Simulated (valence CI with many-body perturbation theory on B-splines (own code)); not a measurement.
The numbers below are computed, except where a source is named.
Hyperfine factors and g values of Pa58+

Level of theory: configuration interaction combined with many-body perturbation theory (CI+MBPT): five valence electrons over a frozen Dirac-Fock core [Ar] 3d10, a basis of 9 s, 9 p, 8 d, 6 f, 3 g, 1 h functions for each j, with the one-electron correlation potential Σ1 (screened to all orders), the two-electron term Σ2, the three-electron term Σ3, Breit, model QED; selected single and double excitations, second order for the rest (own B-spline code, finite nucleus).

The last digits are not significant, and no measured levels were compared; by estimate large intervals hold to a few tenths of a per cent, small ones and those within an open d or f shell to about a per cent. Among the levels kept, up to 350 cm⁻¹ of a level comes from second order outside the variational space, and about a tenth of that is noise between levels of different J, which matters for small intervals.

A/g_I is the dipole constant over the nuclear g factor μ/I (μ in nuclear magnetons, uniformly magnetised nucleus), B/Q the quadrupole constant per barn. Both hold the static response of the core; the bare values leave it out. Large factors of s and p1/2 electrons are usually good to 5 to 10 %; those of open d and f shells near neutrality can be off by tens of per cent, and small factors of p3/2, d and f electrons come from cancelling terms and can be off by a factor of two or in sign, in half-filled shells by more. B is blank for J = 1/2, where it vanishes, and for nearly pure S terms. Energies count from the lowest level.

Levels are named by their leading jj configuration (3d3/2^4 stands for four electrons in 3d with j = 3/2), which in mixed levels can hold well under half, so a name can repeat and another be missing. Letters in brackets count levels of one name in rising energy.

```
                             Level  E (eV)      g  A/g_I (MHz)  A/g_I bare  B/Q (MHz/b)  B/Q bare
        (4s^2 4p1/2^2 4p3/2) J=3/2    0.00  1.340       130000      125000       273000    266000
        (4s^2 4p1/2^2 4d3/2) J=3/2  216.32  0.784        67500       68000        49100     48700
        (4s^2 4p1/2 4p3/2^2) J=3/2  282.96  1.458      -188000     -185000        16800     16400
        (4s^2 4p1/2^2 4d5/2) J=5/2  286.04  1.198        29200       29700        38000     37700
        (4s^2 4p1/2 4p3/2^2) J=5/2  290.10  1.191       453000      440000         -752      -707
        (4s^2 4p1/2 4p3/2^2) J=1/2  299.42  0.654      1740000     1690000                       
        (4s 4p1/2^2 4p3/2^2) J=5/2  429.01  1.464      1070000     1040000        48100     46900
        (4s 4p1/2^2 4p3/2^2) J=1/2  449.63  2.042      4740000     4620000                       
        (4s 4p1/2^2 4p3/2^2) J=3/2  451.59  1.177      -768000     -748000       -33900    -33100
(4s^2 4p1/2 4p3/2 4d3/2) J=5/2 [a]  497.82  0.959       338000      330000       -28300    -27200
(4s^2 4p1/2 4p3/2 4d3/2) J=3/2 [a]  498.94  0.897       313000      306000      -165000   -161000
(4s^2 4p1/2 4p3/2 4d3/2) J=1/2 [a]  499.00  0.190       729000      715000                       
    (4s^2 4p1/2 4p3/2 4d3/2) J=7/2  505.35  1.021       332000      324000       308000    301000
        (4s^2 4p1/2^2 4f5/2) J=5/2  523.52  0.847         8890       10400         4100      2750
(4s^2 4p1/2 4p3/2 4d3/2) J=5/2 [b]  525.20  1.155       -30900      -29900       288000    281000
(4s^2 4p1/2 4p3/2 4d3/2) J=3/2 [b]  527.98  1.193        39000       37600        23000     22000
(4s^2 4p1/2 4p3/2 4d3/2) J=1/2 [b]  529.10  1.691       721000      698000                       
        (4s^2 4p1/2^2 4f7/2) J=7/2  544.60  1.138        10500       11500        -2650     -4700
(4s^2 4p1/2 4p3/2 4d5/2) J=7/2 [a]  557.56  1.307      -120000     -116000       301000    294000
    (4s^2 4p1/2 4p3/2 4d5/2) J=9/2  565.78  1.183       250000      244000       305000    298000
(4s^2 4p1/2 4p3/2 4d5/2) J=3/2 [a]  566.57  1.338      -290000     -281000      -109000   -106000
(4s^2 4p1/2 4p3/2 4d5/2) J=5/2 [a]  569.21  1.116       356000      348000      -202000   -196000
(4s^2 4p1/2 4p3/2 4d5/2) J=5/2 [b]  582.78  1.284      -136000     -132000         8100      8260
              (4s^2 4p3/2^3) J=3/2  583.67  1.313       134000      129000      -290000   -282000
(4s^2 4p1/2 4p3/2 4d5/2) J=7/2 [b]  584.41  1.130       295000      288000       -11800    -11000
(4s^2 4p1/2 4p3/2 4d5/2) J=3/2 [b]  587.90  0.934       533000      521000        29000     28400
    (4s^2 4p1/2 4p3/2 4d5/2) J=1/2  589.86  1.213      -576000     -557000                       
(4s 4p1/2^2 4p3/2 4d3/2) J=5/2 [a]  642.20  1.255       809000      787000        87700     85300
(4s 4p1/2^2 4p3/2 4d3/2) J=3/2 [a]  643.06  1.267       453000      441000          586       107
(4s 4p1/2^2 4p3/2 4d3/2) J=1/2 [a]  643.42  2.349      2600000     2530000                       
    (4s 4p1/2^2 4p3/2 4d3/2) J=7/2  649.43  1.241       774000      753000       296000    289000
(4s 4p1/2^2 4p3/2 4d3/2) J=3/2 [b]  661.79  1.003       359000      350000      -150000   -146000
(4s 4p1/2^2 4p3/2 4d3/2) J=5/2 [b]  669.76  0.922      -327000     -318000       189000    185000
(4s 4p1/2^2 4p3/2 4d3/2) J=1/2 [b]  670.06  0.545       762000      744000                       
    (4s 4p1/2^2 4p3/2 4d5/2) J=9/2  700.58  1.341       602000      587000       307000    300000
(4s 4p1/2^2 4p3/2 4d5/2) J=5/2 [a]  713.22  1.373       941000      917000      -156000   -152000
      (4s 4p1/2 4p3/2^3) J=3/2 [a]  718.57  1.555       897000      872000      -238000   -232000
        (4s^2 4p1/2 4d3/2^2) J=5/2  719.71  0.757       382000      373000        24500     23900
(4s 4p1/2^2 4p3/2 4d5/2) J=7/2 [a]  720.16  1.254       323000      315000       174000    170000
(4s 4p1/2^2 4p3/2 4d5/2) J=3/2 [a]  721.36  1.124      -538000     -522000      -151000   -147000
```

**Question.** Take the isotope of mass number 231, with I = 3/2, μ = 1.99 μN, leaving out the quadrupole term. What is the hyperfine structure of (4s 4p1/2^2 4p3/2^2) J=1/2?

**Answer.** From the table A = 6290000 MHz. Shifts from the centre of gravity in MHz: F = 1: -7860000, F = 2: 4720000.

The calculation behind this took 3.5 min (wall time) on one thread of Arm Neoverse V2. The host was shared with other jobs, which can slow a run.
